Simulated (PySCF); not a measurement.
Choosing a molecule for a target property.

Each SMILES stands for a single optimised conformer of the isolated species, non-relativistic unless stated; the electronic structure was computed with PySCF and density fitting.

Dipoles, sizes and rotational constants follow the conformer. The torsions of the flexible species, by atom-mapped SMILES:
- `[H]/[N:8]=[CH:7]\[CH2:6][Si@@H:4]([CH2:3][C:2]#[N:1])[Cl:5]`: C2–C3–Si4–Cl5 -172°, C3–Si4–C6–C7 -54°, Si4–C6–C7–N8 95°
- `[CH:1]#[C:2][P:3]([CH3:4])[CH2:5][C:6]([CH3:7])=[O:8]`: C2–P3–C5–C6 -179°, P3–C5–C6–C7 -171°
- `[SiH3:1][NH:2][c:3]1[cH:4][o:5][c:6]([SiH3:7])[cH:8]1`: Si1–N2–C3–C4 180°
- `[CH:1]#[C:2][P@@H:3](=[O:4])[CH:5]1[CH2:6][CH2:7][CH2:8]1`: C2–P3–C5–C6 62°

The conformers of `F[C@@H]1CC[C@]2(F)C[C@H]12` aren't listed.

Question: Wanted: lowest triplet excitation (Tamm–Dancoff) above 6 eV (TDA CAM-B3LYP/def2-SVPD) and HOMO energy below -8.5 eV (CAM-B3LYP/def2-SVPD), at GFN2-xTB geometries. Which candidate meets both?
A. `F[C@@H]1CC[C@]2(F)C[C@H]12`
B. `[H]/N=C\C[Si@H](Cl)CC#N`
C. `C#CP(C)CC(C)=O`
D. `[SiH3]Nc1coc([SiH3])c1`

Answer: A. Computed values:
```csv
species,lowest triplet excitation (Tamm–Dancoff),HOMO energy
[SiH3]Nc1coc([SiH3])c1,3.49 eV,-7.10 eV
C#CP(C)CC(C)=O,4.02 eV,-7.98 eV
[H]/N=C\C[Si@H](Cl)CC#N,4.34 eV,-9.10 eV
F[C@@H]1CC[C@]2(F)C[C@H]12,7.93 eV,-9.54 eV
```

Question: Wanted: smallest rotational constant between 0.8 GHz and 1.1 GHz (GFN2-xTB) and lowest singlet excitation above 5 eV (TDDFT CAM-B3LYP/def2-SVPD), at GFN2-xTB geometries. Which candidate meets both?
A. `C#Cc1n[nH]c(F)n1`
B. `C#CP(C)CC(C)=O`
C. `C#C[P@@H](=O)C1CCC1`
D. `[Si@H](C/C=N\[H])(CC#N)Cl`

Answer: C. Computed values:
```
                  species  smallest rotational constant  lowest singlet excitation
[Si@H](C/C=N\[H])(CC#N)Cl                     0.777 GHz                    5.11 eV
           C#CP(C)CC(C)=O                     0.857 GHz                    4.56 eV
      C#C[P@@H](=O)C1CCC1                     0.979 GHz                    6.10 eV
         C#Cc1n[nH]c(F)n1                     1.141 GHz                    5.87 eV
```

Question: Wanted: electronic spatial extent ⟨r²⟩ about the centre of nuclear charge below 1300 bohr² (CAM-B3LYP/def2-SVPD) and static isotropic polarisability below 80 au (CAM-B3LYP/def2-SVPD), at GFN2-xTB geometries. Which candidate meets both?
A. `[SiH3]NC1=COC([SiH3])=C1`
B. `[H]/N=C\C[Si@H](Cl)CC#N`
C. `C#CP(C)CC(C)=O`
D. `c1(C#C)n[nH]c(n1)F`
E. `C#C[P@@H](=O)C1CCC1`

Answer: D. Computed values:
```csv
species,electronic spatial extent ⟨r²⟩ about the centre of nuclear charge,static isotropic polarisability
c1(C#C)n[nH]c(n1)F,917 bohr²,64.9 au
C#C[P@@H](=O)C1CCC1,1216 bohr²,89.6 au
C#CP(C)CC(C)=O,1383 bohr²,98.0 au
[H]/N=C\C[Si@H](Cl)CC#N,1476 bohr²,93.3 au
[SiH3]NC1=COC([SiH3])=C1,1922 bohr²,110.8 au
```

Question: Wanted: HOMO–LUMO gap between 8.2 eV and 8.7 eV (CAM-B3LYP/def2-SVPD) and dipole moment below 4 D (CAM-B3LYP/def2-SVPD), at GFN2-xTB geometries. Which candidate meets both?
A. `[H]/N=C\C[Si@H](Cl)CC#N`
B. `C#C[P@@H](=O)C1CCC1`
C. `C#CP(C)CC(C)=O`
D. `[SiH3]NC1=COC([SiH3])=C1`
E. `c1(C#C)n[nH]c(n1)F`

Answer: C. Computed values:
| species | HOMO–LUMO gap | dipole moment |
| --- | --- | --- |
| [SiH3]NC1=COC([SiH3])=C1 | 7.93 eV | 1.57 D |
| C#CP(C)CC(C)=O | 8.40 eV | 3.30 D |
| c1(C#C)n[nH]c(n1)F | 8.96 eV | 2.14 D |
| [H]/N=C\C[Si@H](Cl)CC#N | 9.46 eV | 3.65 D |
| C#C[P@@H](=O)C1CCC1 | 9.80 eV | 4.61 D |

Cost: 6 timed runs behind this (TDDFT CAM-B3LYP/def2-SVPD; inputs of 10 to 17 atoms) took 49 s to 3.6 min of wall time each (median 83 s), on one thread of Arm Neoverse N1 or Arm Neoverse V2 (where recorded). Some hosts were shared with other jobs, which can slow a run.
